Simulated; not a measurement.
Species: the promethium ion Pm39+. Configuration: [Ne] 3s1.5 3p6 3d4 4d0.5 (fractional occupations, a model configuration).

All-electron calculation, Dirac Kohn-Sham, HCTH/407, spin-unpolarised, spherical densities, finite nucleus; open shells are shared between the two j in proportion to 2j + 1; Fermi nuclear charge, rms radius 4.962 fm. Program: a radial shooting solver on a logarithmic mesh with Libxc functionals.

Energy parts (hartree):
| part | energy |
|---|---|
| total | -8831.0077 |
| kinetic | 9623.3908 |
| electron-nucleus | -19809.4849 |
| Hartree | 1513.9313 |
| exchange-correlation | -158.8449 |

Orbitals (lengths in bohr, moments of r in powers of bohr; r(90%) holds 90 % of the orbital's charge):
1s1/2: occ. 2; eigenvalue (hartree) -1729.482; r(90%) 0.0419; <r^2> 0.0007321
2s1/2: occ. 2; eigenvalue (hartree) -343.7346; r(90%) 0.152; <r^2> 0.01134
2p1/2: occ. 2; eigenvalue (hartree) -330.2722; r(90%) 0.135; <r^2> 0.008256
2p3/2: occ. 4; eigenvalue (hartree) -309.4246; r(90%) 0.143; <r^2> 0.009459
3s1/2: occ. 1.5; eigenvalue (hartree) -124.0086; r(90%) 0.358; <r^2> 0.06870
3p1/2: occ. 2; eigenvalue (hartree) -118.6434; r(90%) 0.348; <r^2> 0.06305
3p3/2: occ. 4; eigenvalue (hartree) -113.7815; r(90%) 0.362; <r^2> 0.06856
3d3/2: occ. 1.6; eigenvalue (hartree) -105.3014; r(90%) 0.326; <r^2> 0.05243
3d5/2: occ. 2.4; eigenvalue (hartree) -104.1774; r(90%) 0.330; <r^2> 0.05390
4s1/2: occ. 0; eigenvalue (hartree) -62.31223; r(90%) 0.672; <r^2> 0.2555
4p1/2: occ. 0; eigenvalue (hartree) -60.03378; r(90%) 0.671; <r^2> 0.2508
4p3/2: occ. 0; eigenvalue (hartree) -58.31355; r(90%) 0.690; <r^2> 0.2664
4d3/2: occ. 0.2; eigenvalue (hartree) -54.85432; r(90%) 0.674; <r^2> 0.2466
4d5/2: occ. 0.3; eigenvalue (hartree) -54.45024; r(90%) 0.680; <r^2> 0.2509

The highest occupied level is 4d5/2 at -1481.7 eV. The configuration is held as typed, so some empty levels lie below it. The density falls to 0.001 e/bohr^3 at r = 1.01 bohr. The electron density at the nucleus is 4.881e+05 e/bohr^3. Summed over all electrons, <r^2> = 0.9197 bohr^2, which gives a Langevin (diamagnetic) susceptibility term of -0.728 x 10^-6 cm^3/mol.

The run behind this needed 0.11 s (wall time) on one thread (processor not recorded).
